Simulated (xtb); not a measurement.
H3Si2, charge +1, singlet, at a GFN2-xTB geometry (a state made from the parent by changing its charge), atoms displaced at random by about 0.02 Å a coordinate. Base run: GFN2-xTB (xtb).

The xtb input:
```
$ xtb mol.xyz --gfn 2 --chrg 1 --opt --json

# file mol.xyz
5

Si     1.36532282    -0.05611390    -0.01832051
Si    -1.07621885     0.02203551     0.02551750
H     -1.41251372     1.40737104    -0.23083719
H     -1.50213836    -0.40961853     1.33999690
H     -1.53613010    -0.87945518    -1.05682507
```

Variants of this job, named by their change:

| change | ΔE vs base (mEh) | optimiser steps |
|---|---|---|
| base | 0.000 | 5 |
| opt level = tight | 0.000 | 6 |
| alpb = dmf | (withheld) | 5 |
| opt level = extreme | 0.000 | 8 |
| engine = lbfgs | 0.000 | - |
| opt level = crude | 0.035 | 2 |
| opt level = lax | 0.003 | 4 |
| opt level = loose | 0.010 | 3 |
| opt level = sloppy | 0.010 | 3 |
| alpb = ether | (withheld) | 6 |

**Question.** Fill in the missing entries.

**Answer.** 
- alpb = dmf, ΔE vs base (mEh): -61.927
- alpb = ether, ΔE vs base (mEh): -57.492
